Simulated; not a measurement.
Reactions of `C=C(C)C(C)(C)C`.

Calculated with an electronic-structure code (gas phase, PBE0-D4/def2-TZVP geometries, no zero-point term in ΔE). CCSD(T)/CBS adds triple-zeta CCSD(T) − MP2 to the extrapolated MP2 energy (def2 sets, frozen cores). This one scheme is used for every species. Double bonds are as drawn, so ΔE can hold a change between cis and trans. DFT in def2-TZVPP. For Ge, Se outer-core shells are correlated without core-valence functions, which leaves a few kJ/mol of doubt a bond. Scalar relativity is left out up to krypton. Each species was taken in one conformer, which may not be the lowest.

| reaction | ωB97X-V (kcal/mol) |
| --- | --- |
| `C=C(C)C(C)(C)C` + `[OH][GeH2][SeH]` → `C[O][GeH2][SeH]` + `C=CC(C)(C)C` | 13.1 |
| `C=C(C)C(C)(C)C` → `C/C=C/CCCC` | 1.1 |
| `C=C(C)C(C)(C)C` + `[OH][Ge][F]` → `CC(C)(C)[O][Ge][F]` + propene | 6.1 |
| `C=C(C)C(C)(C)C` → `C1CCCCCC1` | -14.2 |
| `C=C(C)C(C)(C)C` → `CC/C=C(\C)CC` | 0.2 |
| `C=C(C)C(C)(C)C` + H₂ → `C=CC(C)(C)C` + CH₄ | -15.1 |
| `C=C(C)C(C)(C)C` + H₂ → `C=C(C)C(C)C` + CH₄ | -16.3 |
| `C=C(C)C(C)(C)C` → `C[C@@H]1CCC[C@H]1C` | -17.4 |
| `C=C(C)C(C)(C)C` + CH₃OH → `C=C(C)OC` + `CC(C)C` | -2.0 |
| `C=C(C)C(C)(C)C` → `C=C(C)CC(C)C` | 0.3 |

**Question.** Give the CCSD(T)/CBS values in the same order. (Best estimate.)

**Answer.** Computed: 14.3, 2.4, 7.6, -10.4, 1.3, -14.6, -15.2, -13.8, 1.1, 1.1 kcal/mol.

Largest T1 diagnostic: 0.015, for `[OH][Ge][F]`.

Wall-clock times of runs on species here: PBE0-D4/def2-TZVP vibrational analysis (9 runs), 0.15 s to 2.7 min each. They ran on 2 to 4 threads of Arm Neoverse V1 or Intel Xeon 6975P-C (where recorded), plus one NVIDIA H100 GPU for one of the runs. Some shared hosts and GPUs; development build.
